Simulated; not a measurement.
Input (RI-MP2/def2-QZVPP):
A basis named .json is the Basis Set Exchange file of that set.

Input:
```yaml
crystal:
  periodic: [false, false, false]
  atoms:
    - {symbol: Cu, position_ang: [-0.00000000, -0.00000000, -0.44364752]}
    - {symbol: F, position_ang: [0.00000000, 0.00000000, 1.42953089]}
basis:
  gaussian:
    orbitals: def2-QZVPP.json
    fitting: {mean_field: def2-universal-jkfit, correlation: def2-QZVPP-RIFIT.json}
total_charge: -1
magnetization: {spin_polarized: true, initial_magnetization: 1}
correlation: {method: mp2, electrons: outside_noble_gas}
```

Output:

```
Functional definition: HF
integrals: 0.09 GiB planned
341 factors; integrals over basis functions are off by at most 1.4e0 eV
457 factors; integrals over basis functions are off by at most 7.1e-1 eV
mean field: 0.36 GiB planned
mean field evaluation 1: about -47304.5918 eV, gradient 2.8e1 eV
mean field evaluation 2: about -47304.4492 eV, gradient 3.7e1 eV
mean field evaluation 4: about -47306.5190 eV, gradient 1.5e0 eV
mean field evaluation 8: about -47306.6286 eV, gradient 2.7e-1 eV
mean field evaluation 16: about -47304.7432 eV, gradient 6.2e-1 eV
mean field evaluation 32: about -47305.3264 eV, gradient 8.5e0 eV
mean field evaluation 64: about -47306.9825 eV, gradient 3.3e0 eV
mean field evaluation 96: about -47306.9690 eV, gradient 5.2e0 eV
mean field evaluation 128: about -47306.6008 eV, gradient 1.3e-5 eV
mean field -47307.00564929 eV, -1738.5003917715 hartree, gradient 1.3e-6 eV, S^2 0.770835; 16 other end points of the search recorded, 0 dependent functions left out
10 core orbitals not correlated
reference -47307.00564929 eV, -1738.5003917715 hartree; 10, 9 occupied and 137, 138 virtual orbitals, 457 factors
second order -19.84751956 eV of doubles, -0.00000000 eV of singles
Total energy: -47326.85316885 eV, -1739.2297746620 hartree
```

The spin state was set by rule; other spins were not relaxed.
